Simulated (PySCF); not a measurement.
The vertical singlet excitations below were computed for one of the candidates. Computed with TDDFT PBE0/def2-SVPD, vertical, gas phase, core orbitals frozen in the response in PySCF. Geometries: GFN2-xTB, one conformer each.

| state | E (eV) | f |
| --- | --- | --- |
| S1 | 4.83 | 0.016 |
| S2 | 5.41 | 0.077 |
| S3 | 5.50 | 0.093 |
| S4 | 5.96 | 0.0019 |
| S5 | 6.13 | 0.276 |
| S6 | 6.18 | 0.253 |

Triplets computed (Tamm–Dancoff): 3.87, 4.14 eV.

Problem. Which candidate is it? All have the formula C8H9N.
A. `CNc1cccc2c1C2`
B. `C=Nc1ccc(C)cc1`
C. `C=C1C[C@H](CC#N)C1=C`

Solution. A. Its S1 lies at 4.83 eV; the nearest of the others has S1 at 5.20 eV. S1 is HOMO→LUMO (82%), HOMO-1→LUMO+1 (13%). Löwdin shares by element: HOMO carbon 38% or more, nitrogen 30% (atoms not listed hold the other 31%); LUMO carbon 67% or more (atoms not listed hold the other 33%). At the same level the other candidates give, for their lowest levels:
- `C=Nc1ccc(C)cc1`: 4.10 eV (f 0.102); 4.90 eV (f 0.003); 5.48 eV (f 0.151); 5.64 eV (f 0.086); 5.98 eV (f 0.042); T1 3.18 eV; HOMO -6.39, LUMO -1.09 eV
- `C=C1C[C@H](CC#N)C1=C`: 5.20 eV (f 0.271); 6.29 eV (f 0.008); 6.42 eV (f 0.003); 6.59 eV (f 0.005); 6.73 eV (f 0.050); T1 2.90 eV; HOMO -6.95, LUMO -1.44 eV

Conformer computed: `[CH3:1][NH:2][c:3]1[cH:4][cH:5][cH:6][c:7]2[c:8]1[CH2:9]2`: C1–N2–C3–C4 163°.

Cost: 3 timed runs behind this (TDDFT PBE0/def2-SVPD; inputs of 18 atoms) took 64 s to 2 min of wall time each, on one thread of Arm Neoverse V1 (where recorded). Some hosts were shared with other jobs.
